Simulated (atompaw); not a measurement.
Pseudopotential generation for sulfur: PAW (atompaw), PBEsol, non-relativistic.

```json
{
  "Element": "S",
  "Generator": "atompaw 4.2.0.5",
  "Type": "PAW",
  "Functional": "PBEsol",
  "Relativity": "non-relativistic",
  "Frozen core": "[Ne]",
  "Valence charge": "6",
  "Reference configuration": "3s2 3p3 (charge +1)",
  "Partial waves": "3s (bound); 3s channel at -1.5 Ry; 3p (bound); 3p channel at 3.1 Ry",
  "Local potential": "ultrasoft scheme with l = 2 at 0.5 Ry, radius 1.20 bohr",
  "Core correction": "smooth core density matched at 1.40 bohr",
  "Augmentation charge": "besselshape compensation charge, radius 1.15 bohr; PAW radius 1.50 bohr; waves and projectors: bloechl"
}
```

All-electron outer shells of the reference configuration (PBEsol, non-relativistic, ld1.x):

```csv
shell,level (eV),outermost node (bohr),outermost maximum (bohr)
3s,-27.43,0.60,1.40
3p,-16.77,0.58,1.55
```

Does the generator finish with these settings?

No. atompaw 4.2.0.5 stopped with "atompaw: The overlap operator has at least one negative eigenvalue!": the overlap operator built from these waves and projectors is not positive definite.

The atompaw run behind this lasted 0.15 s of wall time on one thread (processor not recorded).
